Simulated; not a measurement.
Results of a calculation; reference values are marked as such.
Species: the curium ion Cm22+. Configuration: [Xe] 4f14 5d6 (the NIST ground configuration).

Code: a radial shooting solver on a logarithmic mesh with Libxc functionals. Model: scalar-relativistic Kohn-Sham, LB94 model potential, spin-polarised, spherical densities, finite nucleus; open shells are filled with parallel spins first (spin-orbit coupling, left out, can overturn this in heavy ions); Fermi nuclear charge, rms radius 5.8153 fm.

Energy parts (eV):
kinetic: 1013463.47
electron-nucleus: -2117860.80
Hartree: 273357.15
(The LB94 potential has no energy functional, so no total or exchange-correlation energy is given.)

Orbitals (lengths in bohr, moments of r in powers of bohr):
orbital,occ.,eigenvalue (eV),<r^4>
1s down,1,-129617.7,1.548e-07
1s up,1,-129617.7,1.548e-07
2s up,1,-25091.97,0.00002072
2s down,1,-25091.61,0.00002072
2p up,3,-20634.23,0.00001970
2p down,3,-20633.94,0.00001970
3s up,1,-6819.999,0.0007274
3s down,1,-6819.522,0.0007274
3p up,3,-5594.769,0.0008944
3p down,3,-5594.318,0.0008943
3d up,5,-4597.981,0.0006935
3d down,5,-4597.177,0.0006935
4s up,1,-2159.556,0.01431
4s down,1,-2158.546,0.01434
4p up,3,-1759.714,0.02011
4p down,3,-1759.002,0.02016
4d up,5,-1380.152,0.02454
4d down,5,-1379.608,0.02461
4f up,7,-987.8473,0.02517
4f down,7,-987.4490,0.02522
5s up,1,-863.3730,0.2141
5s down,1,-863.0444,0.2118
5p up,3,-728.6161,0.3250
5p down,3,-727.3095,0.3214
5d up,5,-590.8862,0.4964
5d down,1,-588.8366,0.4914

The highest occupied level is 5d down at -588.84 eV. The electron density at the nucleus is 9.664e+06 e/bohr^3 (large components only). The density falls to 0.001 e/bohr^3 at r = 1.68 bohr. The spin density at the nucleus is -75.5 e/bohr^3 (1s 3.2, 2s -35.2, 3s 36.5, 4s 34.1, 5s -114.2). Spin moment in Bohr magnetons: 4. Summed over all electrons, <r^2> = 11.55 bohr^2, which gives a Langevin (diamagnetic) susceptibility term of -9.14 x 10^-6 cm^3/mol. For comparison, the ionisation energy in NIST's Atomic Spectra Database is 580 eV (theoretical). In exact Kohn-Sham theory the highest level is minus the ionisation energy, but local and semilocal functionals leave it too shallow, through self-interaction and a potential that decays too fast; potentials with the right tail come closer.

Run time: the run behind this took 0.25 s (wall time) on one thread (processor not recorded).
